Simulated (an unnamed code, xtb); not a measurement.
Ligand exchange: SnH3Br + C2H8Si2 → SiH3(SnH3) + C2H5BrSi

Species: SnH3Br `[Br][SnH3]`, singlet; C2H8Si2 `C=C[SiH2][SiH3]`, singlet; SiH3(SnH3), singlet; C2H5BrSi `C=C[SiH2]Br`, singlet. The partners trade Br for SiH3: Sn–Br and Si–SiH3 bonds give way to Sn–SiH3 and Si–Br.

Shapes, held fixed at every level: PBE0-D4/def2-TZVP. Flexible molecules stand in one conformer, not always the lowest. Programs: unnamed code, xtb 6.7.1, xtb 6.7.1 later snapshot. The zero-point and thermal change to 298 K, harmonic and unscaled (PBE0-D4/def2-TZVP), is +0.6 kJ/mol.

```json
{"level": "GFN1-xTB", "kind": "semi-empirical", "ΔH(298 K) (kJ/mol)": "-118.9", "less CCSD(T)/def2-TZVPP": "-98.0", "core time (sum over the molecules)": "–"}
{"level": "SPW92/def2-TZVPP", "kind": "LDA", "ΔH(298 K) (kJ/mol)": "-21.4", "less CCSD(T)/def2-TZVPP": "-0.5", "core time (sum over the molecules)": "16 s"}
{"level": "r2SCAN-D4/def2-TZVPP", "kind": "meta-GGA", "ΔH(298 K) (kJ/mol)": "-16.6", "less CCSD(T)/def2-TZVPP": "+4.3", "core time (sum over the molecules)": "60 s"}
{"level": "B3LYP-D4/def2-TZVPP", "kind": "global hybrid", "ΔH(298 K) (kJ/mol)": "-15.6", "less CCSD(T)/def2-TZVPP": "+5.3", "core time (sum over the molecules)": "61 s"}
{"level": "PBE0-D4/def2-TZVPP", "kind": "global hybrid", "ΔH(298 K) (kJ/mol)": "-16.6", "less CCSD(T)/def2-TZVPP": "+4.3", "core time (sum over the molecules)": "38 s"}
{"level": "r2SCAN0-D4/def2-TZVPP", "kind": "global hybrid", "ΔH(298 K) (kJ/mol)": "-18.7", "less CCSD(T)/def2-TZVPP": "+2.2", "core time (sum over the molecules)": "64 s"}
{"level": "CCSD/def2-SVP", "kind": "coupled cluster or CI", "ΔH(298 K) (kJ/mol)": "-13.3", "less CCSD(T)/def2-TZVPP": "+7.6", "core time (sum over the molecules)": "–"}
{"level": "CCSD/def2-TZVPP", "kind": "coupled cluster or CI", "ΔH(298 K) (kJ/mol)": "-20.7", "less CCSD(T)/def2-TZVPP": "+0.2", "core time (sum over the molecules)": "–"}
{"level": "CCSD(T)/def2-TZVPP", "kind": "coupled cluster or CI", "ΔH(298 K) (kJ/mol)": "-20.9", "less CCSD(T)/def2-TZVPP": "0.0", "core time (sum over the molecules)": "17 min"}
```

The highest level, CCSD(T)/def2-TZVPP, gives ΔH(298 K) = -20.9 kJ/mol; the levels span -118.9 to -13.3. GFN1-xTB strays far from the other rows. The column of differences is taken from that level and isn't an error. No measured value is set beside it here. For atoms past krypton def2 sets carry core potentials with scalar relativity. Relativity is left out for Br. Outer-core shells of Br, Sn are correlated in most correlated rows, in sets that cover them unevenly. Core time is wall time times threads, on shared x86 and Arm servers, and rough.

Time and hardware: wall time, on various Arm Neoverse and Intel Xeon processors (where recorded). For example: PBE0-D4/def2-TZVPP single point in the unnamed code (4 runs, 5 to 12 atoms), 2 to 4 s each on 2 to 4 threads; B3LYP-D4/def2-TZVPP single point in the unnamed code (4 runs, 5 to 12 atoms), 2.9 to 6.5 s each on 2 to 4 threads; r2SCAN-D4/def2-TZVPP single point in the unnamed code (4 runs, 5 to 12 atoms), 2.7 to 7 s each on 2 to 4 threads; CCSD(T)/def2-TZVPP single point in the unnamed code (4 runs, 5 to 12 atoms), 13 to 69 s each on 2 to 4 threads; PBE0-D4/def2-TZVP vibrational analysis in the unnamed code (4 runs, 5 to 12 atoms), 31 s to 2.1 min each on 2 to 4 threads. This isn't a like-for-like benchmark. Some hosts were shared, and the unnamed code was a development build.
